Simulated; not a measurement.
K+, 18 electrons, occupied as [Ne] 3s2 3p5 4s1 (not the ground configuration).

Method: non-relativistic Kohn-Sham, LDA (Slater exchange, Perdew-Wang correlation), spin-polarised, spherical densities, point nucleus; open shells are filled with parallel spins first; computed with a radial shooting solver on a logarithmic mesh with Libxc functionals.

Energy parts (Ry):
| part | energy |
|---|---|
| total | -1194.59008 |
| kinetic | 1192.61401 |
| electron-nucleus | -2820.62435 |
| Hartree | 495.80965 |
| exchange-correlation | -62.38939 |

Orbitals (lengths in bohr, moments of r in powers of bohr):
orbital  occ.  eigenvalue (Ry)      <r>
1s up       1        -257.9928  0.08174
1s down     1        -257.9690  0.08174
2s up       1        -26.80101   0.3913
2s down     1        -26.77648   0.3911
2p up       3        -21.69874   0.3518
2p down     3        -21.66920   0.3517
3s up       1         -3.56288    1.244
3s down     1         -3.47035    1.247
3p up       3         -2.35018    1.366
3p down     2         -2.26066    1.370
4s up       1         -0.67001    3.688
4s down     0         -0.59523    3.785

The highest occupied level is 4s up at -9.116 eV. The spin density at the nucleus is 2.427 e/bohr^3 (1s -0.145, 2s -0.013, 3s 0.106, 4s 2.479), a Fermi contact field of 127 T. The density falls to 0.001 e/bohr^3 at r = 4.37 bohr.

The calculation behind this took 0.12 s on one thread (processor not recorded).
